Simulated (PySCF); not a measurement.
Compound: C5H6ClF2O (doublet state).
Z-matrix (Å and degrees, GFN2-xTB geometry), rows numbered from 1:
```
C 
O   1  1.3632
C   2  1.3772  1  116.97
C   3  1.4927  2  117.28  1   172.13
C   4  1.5079  3   60.92  2  -109.88
C   5  1.4994  3  119.82  4  -108.90
F   6  1.3391  5  113.67  3    51.08
F   6  1.3515  5  110.72  3   169.78
Cl  6  1.7977  5  111.21  3   -71.18
H   1  1.0702  2  113.41  3   173.90
H   1  1.0752  2  119.35  3    19.05
H   3  1.0884  2  114.39  1   -40.79
H   4  1.0780  3  119.25  5  -108.08
H   4  1.0791  3  116.32  5   107.45
H   5  1.0818  3  118.29  4   108.96
```

The hyperfine couplings belong to this conformer and change with its torsions.

As a line formula: `[CH2]O[C@@H]1C[C@@H]1C(F)(F)Cl` [radical].

Computed, not measured: UKS B3LYP, pcH-1 on C Cl F H O, non-relativistic, mean-field spin-orbit, GIAO (PySCF). Geometry: GFN2-xTB, one conformer, isolated molecule. Couplings are sensitive to structure, and on GFN2-xTB geometries they can be far from those on DFT ones. The SCF solution wasn't tested for stability.

Problem. Give the principal g shifts and their parts.

Solution. 
```json
{"Δg (ppm)": "relativistic mass correction", "1": "-190", "2": "-190", "3": "-190"}
{"Δg (ppm)": "gauge correction", "1": "2", "2": "47", "3": "50"}
{"Δg (ppm)": "orbital Zeeman/spin–orbit", "1": "-23", "2": "647", "3": "1819"}
{"Δg (ppm)": "total", "1": "-211", "2": "504", "3": "1678"}
```

So g = 2.00211, 2.00282, 2.00400 and g_iso = 2.00298; the tensor is rhombic: the two nearest values differ by 38 % of g3 − g1. Axes: g3 points within 12° of the O2–C3 bond.

Problem. At 9.438 GHz, how far is the centre of the isotropic spectrum from where a free electron (g = 2.002319) resonates?

Solution. B = hν/(g μB) with μB/h = 13.99624 MHz/mT gives 336.77 mT for the free electron and 336.66 mT at g_iso, 0.11 mT lower.

Problem. What are the electron Larmor frequencies g μB B/h along the three axes at 330 mT?

Solution. 9.2473, 9.2506, 9.2560 GHz for g1, g2 and g3, a range of 8.7 MHz.

Problem. In a frozen sample, at which fields do the three g values resonate at 9.5, 34, 94 and 263 GHz (hyperfine left aside), and which band first spreads them over more than twice a line width of 0.5 mT?

Solution. 
```tsv
band	GHz	B(g3) mT	B(g2) mT	B(g1) mT	spread mT
X	9.5	338.70	338.90	339.02	0.32
Q	34.0	1212.19	1212.90	1213.33	1.14
W	94.0	3351.34	3353.31	3354.51	3.16
J	263.0	9376.63	9382.13	9385.49	8.85
```

The spread grows in proportion to the frequency. Q band is the first where it exceeds 1.0 mT.

The Mulliken spin populations are largest on C1 (+0.95) and O2 (+0.11). No atom but C1 exceeds +0.15. The angles at C1 add up to 354.7°, so it is nearly planar; its axial dipolar tensor and the negative couplings of its protons fit spin in a p orbital normal to that plane.

The HOMO–LUMO gaps are 5.23 eV among the α and 6.99 eV among the β orbitals.

Cost: the PySCF run behind this (15 atoms in its input) needed 3.3 min of wall time on one thread of AMD EPYC, with a peak memory of 0.97 GiB. The host was shared with other jobs.
